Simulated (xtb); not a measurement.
All values below come from GFN2-xTB in xtb 6.7.1.

```
xtb start.xyz --ohess tight --gfn 2 --chrg 0 --uhf 0 --iterations 400

# start.xyz
6

C      1.928616    -0.400307    -0.347803
C      0.753834    -0.156467    -0.369341
C     -0.753834     0.156467    -0.396982
C     -1.928616     0.400307    -0.418520
H      2.971050    -0.616677    -0.328691
H     -2.971050     0.616677    -0.437632
```

Output:

```
[...]
          :  -> SCF convergence          0.1000000E-05 Eh   :
          :  -> wf. convergence          0.1000000E-03 e    :
          :  Broyden damping             0.4000000          :
          :  net charge                          0          :
          :  unpaired electrons                  0          :
          ...................................................

 iter      E             dE          RMSdq      gap      omega  full diag
   1     -9.7328364 -0.973284E+01  0.106E-05    4.88       0.0  T
   2     -9.7328364  0.177636E-14  0.638E-06    4.88    6402.6  T
   3     -9.7328364  0.175859E-12  0.639E-06    4.88    6390.2  T

   *** convergence criteria satisfied after 3 iterations ***

         #    Occupation            Energy/Eh            Energy/eV
      -------------------------------------------------------------
         1        2.0000           -0.6209628             -16.8973
       ...           ...                  ...                  ...
         3        2.0000           -0.5634135             -15.3313
         4        2.0000           -0.5115461             -13.9199
         5        2.0000           -0.4827303             -13.1358
         6        2.0000           -0.4625316             -12.5861
         7        2.0000           -0.4625316             -12.5861
         8        2.0000           -0.4006661             -10.9027
         9        2.0000           -0.4006661             -10.9027 (HOMO)
        10                         -0.2212898              -6.0216 (LUMO)
        11                         -0.2212898              -6.0216
        12                         -0.0613200              -1.6686
        13                         -0.0613200              -1.6686
        14                          0.0386377               1.0514
       ...                                ...                  ...
        18                          1.6590970              45.1463
      -------------------------------------------------------------
                  HL-Gap            0.1793763 Eh            4.8811 eV
             Fermi-level           -0.3109779 Eh           -8.4621 eV


         :::::::::::::::::::::::::::::::::::::::::::::::::::::
         ::                     SUMMARY                     ::
         :::::::::::::::::::::::::::::::::::::::::::::::::::::
         :: total energy              -9.428527270850 Eh    ::
         :: gradient norm              0.000405981373 Eh/a0 ::
         :: HOMO-LUMO gap              4.881076731798 eV    ::
         ::.................................................::
         :: SCC energy                -9.732838595502 Eh    ::
         :: -> isotropic ES            0.001254101467 Eh    ::
         :: -> anisotropic ES         -0.001056661958 Eh    ::
         :: -> anisotropic XC          0.019347791073 Eh    ::
         :: -> dispersion             -0.002417799276 Eh    ::
         :: repulsion energy           0.304311324652 Eh    ::
         :: add. restraining           0.000000000000 Eh    ::
         :: total charge               0.000000000000 e     ::
         :::::::::::::::::::::::::::::::::::::::::::::::::::::

           -------------------------------------------------
          |                Numerical Hessian                |
           -------------------------------------------------
step length          :   0.00500
SCC accuracy         :   0.30000
Hessian scale factor :   1.00000
frozen atoms in %    :   0.00000    0
RMS gradient         :   0.00041
estimated CPU  time      0.00 min
estimated wall time      0.00 min

writing file <hessian>.

 vibrational frequencies (cm⁻¹)
eigval :        0.00     0.00     0.00     0.00     0.00   193.10
eigval :      193.11   372.87   372.92   600.73   600.75   678.82
eigval :      678.83   932.88  2177.32  2289.08  3402.84  3406.33
           -------------------------------------------------
          |                Property Printout                |
           -------------------------------------------------

    * Orbital Energies and Occupations

         #    Occupation            Energy/Eh            Energy/eV
      -------------------------------------------------------------
         1        2.0000           -0.6209628             -16.8973
         2        2.0000           -0.6108853             -16.6230
         3        2.0000           -0.5634134             -15.3313
         4        2.0000           -0.5115461             -13.9199
         5        2.0000           -0.4827303             -13.1358
         6        2.0000           -0.4625316             -12.5861
         7        2.0000           -0.4625316             -12.5861
         8        2.0000           -0.4006661             -10.9027
         9        2.0000           -0.4006661             -10.9027 (HOMO)
        10                         -0.2212898              -6.0216 (LUMO)
        11                         -0.2212898              -6.0216
        12                         -0.0613200              -1.6686
        13                         -0.0613200              -1.6686
        14                          0.0386377               1.0514
        15                          0.1889179               5.1407
        16                          0.4325386              11.7700
        17                          1.2685594              34.5193
        18                          1.6590970              45.1463
      -------------------------------------------------------------
                  HL-Gap            0.1793763 Eh            4.8811 eV
             Fermi-level           -0.3109779 Eh           -8.4621 eV

     #   Z          covCN         q      C6AA      α(0)
     1   6 C        1.910    -0.087    33.494     9.347
     2   6 C        1.963     0.009    30.847     8.969
     3   6 C        1.963     0.009    30.847     8.969
     4   6 C        1.910    -0.087    33.494     9.347
     5   1 H        0.928     0.078     1.996     2.209
     6   1 H        0.928     0.078     1.996     2.209

 Mol. C6AA /au·bohr⁶  :        650.594374
 Mol. C8AA /au·bohr⁸  :      17372.210743
 Mol. α(0) /au        :         41.049801

Wiberg/Mayer (AO) data.
largest (>0.10) Wiberg bond orders for each atom

 ---------------------------------------------------------------------------
     #   Z sym  total        # sym  WBO       # sym  WBO       # sym  WBO
 ---------------------------------------------------------------------------
     1   6 C    3.975 --     2 C    2.747     5 H    0.973     4 C    0.249
     2   6 C    3.983 --     1 C    2.747     3 C    1.210
     3   6 C    3.983 --     4 C    2.747     2 C    1.210
     4   6 C    3.975 --     3 C    2.747     6 H    0.973     1 C    0.249
     5   1 H    0.993 --     1 C    0.973
     6   1 H    0.993 --     4 C    0.973
 ---------------------------------------------------------------------------

Topologies differ in total number of bonds
Writing topology from bond orders to xtbtopo.mol

molecular dipole:
                 x           y           z       tot (Debye)
 q only:        0.000      -0.000       0.000
   full:        0.000      -0.000      -0.000       0.000
molecular quadrupole (traceless):
                xx          xy          yy          xz          yz          zz
 q only:        2.468      -0.786      -1.153       0.069      -0.014      -1.315
  q+dip:        9.711      -3.090      -4.537       0.272      -0.057      -5.174
   full:        5.472      -1.741      -2.557       0.154      -0.032      -2.915

           -------------------------------------------------
          |                Geometry Summary                 |
           -------------------------------------------------

      molecular mass/u    :       50.0588251
   center of mass at/Å    :       -0.0000013      -0.0000007      -0.3831615
  moments of inertia/u·Å² :        0.3636265E-06   0.1136882E+03   0.1136882E+03
rotational constants/cm⁻¹ :        0.4635974E+08   0.1482795E+00   0.1482795E+00

 * 4 selected distances

     #   Z          #   Z                                           value/Å
     1   6 C        2   6 C                                       1.2038640 (max)
     3   6 C        4   6 C                                       1.2038639
     1   6 C        5   1 H                                       1.0482754 (min)
     4   6 C        6   1 H                                       1.0482754

 * 2 distinct bonds (by element types)

   Z      Z             #   av. dist./Å        max./Å        min./Å
   1 H    6 C           2     1.0482754     1.0482754     1.0482754
   6 C    6 C           2     1.2038640     1.2038640     1.2038639

           -------------------------------------------------
          |               Frequency Printout                |
           -------------------------------------------------
 vibrational frequencies (cm⁻¹)
eigval :        0.00     0.00     0.00     0.00     0.00   193.10
eigval :      193.11   372.87   372.92   600.73   600.75   678.82
eigval :      678.83   932.88  2177.32  2289.08  3402.84  3406.33
 reduced masses (amu)
   1: 10.33   2: 10.33   3: 11.57   4: 11.57   5: 11.57   6: 10.83   7: 10.83   8: 11.55
   9: 11.55  10:  2.63  11:  2.63  12:  3.15  13:  3.15  14: 11.33  15: 10.96  16: 11.26
  17:  2.44  18:  2.50
 IR intensities (km·mol⁻¹)
   1:  0.00   2:  0.00   3:  0.03   4:  0.00   5:  0.00   6:  0.16   7:  0.17   8:  0.00
   9:  0.00  10: 37.44  11: 37.52  12:  0.00  13:  0.00  14:  0.00  15:  0.27  16:  0.00
  17:  0.00  18: 13.61
 Raman intensities (Ä⁴*amu⁻¹)
   1:  0.00   2:  0.00   3:  0.00   4:  0.00   5:  0.00   6:  0.00   7:  0.00   8:  0.00
   9:  0.00  10:  0.00  11:  0.00  12:  0.00  13:  0.00  14:  0.00  15:  0.00  16:  0.00
  17:  0.00  18:  0.00
 output can be read by thermo (or use thermo option).
 writing <g98.out> molden fake output.
Molecule has the following symmetry elements: (i) (Cinf) (C2) 2*(sigma)
It seems to be the Dinfh point group
 recommended (thermochemical) frequency scaling factor: 1.0
           -------------------------------------------------
          |             Thermodynamic Functions             |
           -------------------------------------------------

din symmetry found (for desy threshold:  0.10E+00) used in thermo

          ...................................................
          :                      SETUP                      :
          :.................................................:
          :  # frequencies                          13      :
          :  # imaginary freq.                       0      :
          :  linear?                              true      :
          :  only rotor calc.                    false      :
          :  symmetry                              din      :
          :  rotational number                       2      :
          :  scaling factor                  1.0000000      :
          :  rotor cutoff                   50.0000000 cm⁻¹ :
          :  imag. cutoff                  -20.0000000 cm⁻¹ :
          :.................................................:

    mode    ω/cm⁻¹     T·S(HO)/kcal·mol⁻¹    T·S(FR)/kcal·mol⁻¹   T·S(vib)
   ------------------------------------------------------------------------
       1    193.10    -0.65528 ( 99.55%)    -0.65593 (  0.45%)    -0.65528
       2    193.11    -0.65526 ( 99.55%)    -0.65592 (  0.45%)    -0.65527
   ------------------------------------------------------------------------

   temp. (K)  partition function   enthalpy   heat capacity  entropy
                                   cal/mol     cal/K/mol   cal/K/mol   J/K/mol
 298.15  VIB   4.78                 1522.833     11.014      8.217
         ROT   699.                  592.502      1.987     15.002
         INT  0.334E+04             2115.334     13.002     23.219
         TR   0.343E+27             1481.254      4.968     37.638
         TOT                        3596.5883    17.9699    60.8574   254.6273

       T/K    H(0)-H(T)+PV         H(T)/Eh          T*S/Eh         G(T)/Eh
   ------------------------------------------------------------------------
    298.15    0.573153E-02    0.419534E-01    0.289153E-01    0.130381E-01
   ------------------------------------------------------------------------

         :::::::::::::::::::::::::::::::::::::::::::::::::::::
         ::                  THERMODYNAMIC                  ::
         :::::::::::::::::::::::::::::::::::::::::::::::::::::
         :: total free energy          -9.415489165399 Eh   ::
         ::.................................................::
         :: total energy               -9.428527270851 Eh   ::
         :: zero point energy           0.036221883079 Eh   ::
         :: G(RRHO) w/o ZPVE           -0.023183777627 Eh   ::
         :: G(RRHO) contrib.            0.013038105452 Eh   ::
         :::::::::::::::::::::::::::::::::::::::::::::::::::::

optimized geometry written to: xtbopt.xyz

           -------------------------------------------------
          | TOTAL ENERGY               -9.428527270851 Eh   |
          | TOTAL ENTHALPY             -9.386573859441 Eh   |
          | TOTAL FREE ENERGY          -9.415489165399 Eh   |
          | GRADIENT NORM               0.000405976753 Eh/α |
          | HOMO-LUMO GAP               4.881076722555 eV   |
           -------------------------------------------------

------------------------------------------------------------------------
```

Cost: around 0.10 core-seconds (rough).
